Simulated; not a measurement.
Species: U10+. Configuration: [Hg] 6p2. All-electron calculation, scalar-relativistic Kohn-Sham, PBE, spin-polarised, spherical densities, finite nucleus; open shells are filled with parallel spins first (spin-orbit coupling, left out, can overturn this in heavy ions); Fermi nuclear charge, rms radius 5.8571 fm. Program: a radial shooting solver on a logarithmic mesh with Libxc functionals.

Radial electron density D(r) = 4 pi r^2 rho(r):

r (bohr)  D(r) (e/bohr)   spin D(r)
0.001999          51.18  -0.0000897
0.002309          59.79  -0.0000459
0.002666          69.23   0.0000401
0.003079          79.32    0.000194
0.003556          89.81    0.000453
0.004107          100.3    0.000875
0.004743          110.3     0.00154
0.005434          118.7     0.00250
0.006275          126.0     0.00402
0.007247          130.8     0.00627
0.00837           132.9     0.00952
0.009666          131.9      0.0141
0.01116           128.4      0.0203
0.01289           123.5      0.0285
0.01489           118.8      0.0387
0.0172            116.7      0.0507
0.01986           119.1      0.0634
0.02293           127.5      0.0750
0.02649           141.4      0.0826
0.03059           158.0      0.0827
0.03533           172.8      0.0723
0.0408            180.5      0.0510
0.04712           177.9      0.0232
0.05441           166.2   -0.000274
0.06284           151.7    -0.00453
0.07258           143.3      0.0220
0.08382           147.1      0.0761
0.0968            160.6       0.132
0.1118            172.6       0.152
0.1291            170.3       0.109
0.1491            150.2      0.0321
0.1722            123.2    -0.00421
0.1989            106.8      0.0652
0.2297            109.3       0.209
0.2652            121.2       0.292
0.3063            124.0       0.209
0.3538            108.0      0.0385
0.4086            80.41      0.0136
0.4718            56.20       0.261
0.5406            44.01       0.571
0.6243            39.49       0.630
0.721             35.98       0.302
0.8327            29.40     -0.0357
0.9616            21.12       0.145
1.111             14.01       0.923
1.283             9.118        1.78
1.481             5.799        2.08
1.711             3.323        1.67
1.976             1.565       0.965
2.282            0.5673       0.400
2.635            0.1504       0.117
3.043           0.02753      0.0231
3.514          0.003285     0.00291
4.059         0.0002411    0.000223

D(r) has 4 maxima, at r = 0.00857, 0.0425, 0.118, 0.292 bohr, and minima at 0.0173, 0.0749, 0.209 bohr, inside which lie 1.85, 10.87, 30.08 electrons.

Run time: the calculation behind this needed 0.31 s (wall time) on one thread (processor not recorded).
